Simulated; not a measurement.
Consider the formal exchange of groups at a Te–C bond: `C=C[Te][SiH3]` + `CCF` → `CC[Te][SiH3]` + `C=CF`.

Isolated molecules relaxed with PBE0-D4/def2-TZVP; ΔE leaves out vibrations. CCSD(T)/CBS is the MP2 limit (def2-TZVPP, def2-QZVPP) plus CCSD(T) − MP2 in def2-TZVPP, frozen cores. DFT in def2-TZVPP. def2 core potentials past Kr. For Te outer-core shells are correlated without core-valence functions, which leaves a few kJ/mol of doubt a bond. One conformer a species, not always the lowest.

**Question.** Is it downhill or uphill in electronic energy at CCSD(T)/CBS, and by how much? (An estimate is asked.)

**Answer.** The program gave: Nearly level: ΔE = -0.7 kcal/mol.

**Question.** What do these levels give: B97M-V, revPBE, r2SCANh, CCSD(T)/def2-SVP, MP2/def2-TZVPP, MP2/CBS(def2)? (Estimate.)

**Answer.** The program gave: B97M-V -0.9, revPBE -1.1, r2SCANh -1.2, CCSD(T)/def2-SVP -1.1, MP2/def2-TZVPP -0.6, MP2/CBS(def2) -0.7 kcal/mol.

**Question.** What do rigid-rotor, harmonic-oscillator terms from PBE0-D4/def2-TZVP frequencies (298.15 K, 1 bar) make of the CCSD(T)/CBS value? (Best estimate.)

**Answer.** The calculation gave: ΔZPE = -0.2 kcal/mol, ΔH = -0.8 kcal/mol, ΔS = 0 J/(mol·K), ΔG = -0.9 kcal/mol. Modes under 50 cm⁻¹ make the entropy rough.

Largest T1 diagnostic among the species: 0.012.

In def2-TZVPP, CCSD(T) changes the Hartree–Fock value by −1.2 kcal/mol (the triples alone add −0.1 kcal/mol) and MP2 changes it by −1.3 kcal/mol. Leaving LDA and LC-ωPBE aside and taking each functional with its dispersion term where it has one, the values, not all of them listed here, spread over 1.4 kcal/mol, from PBE-D4 to BHLYP-D4. LDA lies −1.1 kcal/mol from PBE without D4.

Wall times of runs on species here (6 to 12 atoms): PBE-D4/def2-TZVPP single point (4 runs), 1.1 to 4.7 s each; CCSD(T)/def2-SVP single point (4 runs), 0.65 to 13 s each; BHLYP-D4/def2-TZVPP single point (4 runs), 1.1 to 8.5 s each; MP2/def2-QZVPP single point (4 runs), 5.5 to 42 s each; PBE0-D4/def2-TZVP relaxation (4 runs), 8 to 43 s each; PBE0-D4/def2-TZVP vibrational analysis (4 runs), 30 s to 5.2 min each. They ran on 2 to 4 threads (processor not recorded). The program was a development build.
